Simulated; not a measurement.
# A geometry optimisation of C3H7ClMg with PBE0-D4/def2-SVP

The starting geometry of this gas-phase triplet was optimised with GFN2-xTB as a singlet; its bonds are those of `C[CH](C)[Mg][Cl]`.

```xyz
12

C    -1.0441   -0.4281    0.7741
C     0.2355    0.3481    0.5216
C     1.2763   -0.5276   -0.1519
Cl   -1.0733    1.3346   -2.7864
Mg   -0.2461    1.8876   -0.8507
H    -1.7772    0.1808    1.3083
H    -1.4844   -0.7587   -0.1711
H    -0.8403   -1.3189    1.3762
H     0.6302    0.7216    1.4706
H     2.2197    0.0081   -0.2814
H     0.9222   -0.8578   -1.1327
H     1.4731   -1.4204    0.4490
```

Task: Where would you expect an optimisation with PBE0-D4/def2-SVP to take it?

Result: It loosens into C3H7 + ClMg, which stay close as a complex. Contacts that open: C2–Mg5 (2.12 → 2.84 Å).

The energy falls by 1.17 eV over 11 steps:

| step | E − E(last) (eV) |
| --- | --- |
| 1 | 1.166 |
| 2 | 0.397 |
| 3 | 0.147 |
| 4 | 0.021 |
| 5 | 0.008 |
| 7 | 0.001 |
| 8 | 0.000 |
| 9 | 0.000 |
| 10 | 0.000 |
| 11 | 0.000 |

Final geometry (Å):

```xyz
12

C    -1.0918   -0.4573    0.7820
C     0.2787    0.1032    0.6659
C     1.3067   -0.5555   -0.1803
Cl   -0.9751    1.0172   -2.5455
Mg   -0.2367    2.3960   -0.9200
H    -1.7943    0.2473    1.2553
H    -1.4905   -0.7416   -0.2051
H    -1.0932   -1.3715    1.4109
H     0.6274    0.7716    1.4664
H     2.1871    0.0860   -0.3470
H     0.8916   -0.8444   -1.1591
H     1.6816   -1.4817    0.3022
```

The end wasn't checked by frequencies. Open shells are spin-unrestricted. The triplet needn't be the ground state. Run with an electronic-structure code, 38 s on 2 threads of Intel(R) Xeon(R) 6975P-C (Granite Rapids) (shared host).
